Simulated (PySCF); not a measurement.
NICS in isomers of C8H7OP.

Definitions: NICS(0) = −σiso at the ring centroid; NICS(1) = −σiso and NICS(1)zz = −σzz at ±1 Å along the ring normal z. Level: GIAO PBE0/pcSseg-1 (PySCF, non-relativistic, gas phase) on the GFN2-xTB geometries, one conformer each. Atom numbers follow the mapped SMILES.

Question: Order these rings by mean NICS(1)zz, lowest (most negative) first (ppm).
A. ring C5–C6–C7–C8–C9–C10 in `[CH:1]#[C:2][P@H:3](=[O:4])[c:5]1[cH:6][cH:7][cH:8][cH:9][cH:10]1`
B. ring C2–C3–C4–C5–C6–C10 in `[CH3:1][c:2]1[cH:3][cH:4][cH:5][c:6]([P:7]=[C:8]=[O:9])[cH:10]1`
C. ring C5–C6–C7–C8–C9–C10 in `[O:1]=[P@@H:2]1[CH:3]=[C:4]1[c:5]1[cH:6][cH:7][cH:8][cH:9][cH:10]1`
D. ring C3–P4–C5–O7–C8 in `[CH:1]#[C:2][c:3]1[p:4][c:5]([CH3:6])[o:7][c:8]1[CH:9]=[CH2:10]`
E. ring C2–O3–C4–C9–P10 in `[CH3:1][c:2]1[o:3][c:4]2[cH:5][cH:6][cH:7][cH:8][c:9]2[p:10]1`
F. ring C3–C4–C5–C6–C9–C10 in `[CH3:1][O:2][c:3]1[cH:4][cH:5][c:6]([C:7]#[P:8])[cH:9][cH:10]1`

Answer: A (-29.0), C (-27.3), B (-25.9), F (-24.5), E (-21.2), D (-19.7).

| SMILES | ring | NICS(0) | NICS(1) | NICS(1)zz | HOMA | rms pucker (Å) | ring atoms with four or more neighbours |
| --- | --- | --- | --- | --- | --- | --- | --- |
| C#C[P@H](=O)c1ccccc1 | 6-membered carbocycle; formal bonds all aromatic | -8.4 | -11.5 | -29.0 | 1.00 | 0.00 | 0 |
| O=[P@@H]1C=C1c1ccccc1 | 6-membered carbocycle; formal bonds all aromatic | -7.8 | -10.9 | -27.3 | 0.99 | 0.00 | 0 |
| Cc1cccc(P=C=O)c1 | 6-membered carbocycle; formal bonds all aromatic | -7.6 | -10.5 | -25.9 | 1.00 | 0.00 | 0 |
| COc1ccc(C#P)cc1 | 6-membered carbocycle; formal bonds all aromatic | -9.5 | -10.7 | -24.5 | 0.97 | 0.00 | 0 |
| Cc1oc2ccccc2p1 | 5-membered ring with O and P; formal bonds all aromatic | -9.4 | -9.9 | -21.2 | 0.35 | 0.00 | 0 |
| C#Cc1pc(C)oc1C=C | 5-membered ring with O and P; formal bonds all aromatic | -9.8 | -9.5 | -19.7 | 0.45 | 0.00 | 0 |

NICS(0) gives another order. The isotropic NICS(1) gives another order. Over the 6 rings with a HOMA value its correlation coefficient with NICS(1)zz is -0.89. HOMA uses Krygowski's 1993 parameters. NICS(1) and NICS(1)zz are means over the two faces.

Timing: 6 timed runs behind this (PBE0/pcSseg-1 NMR shielding; inputs of 17 atoms) took 33 s to 1.9 min of wall time each (median 46 s), on one thread of various Arm Neoverse and Intel Xeon processors (where recorded). Some hosts were shared with other jobs.
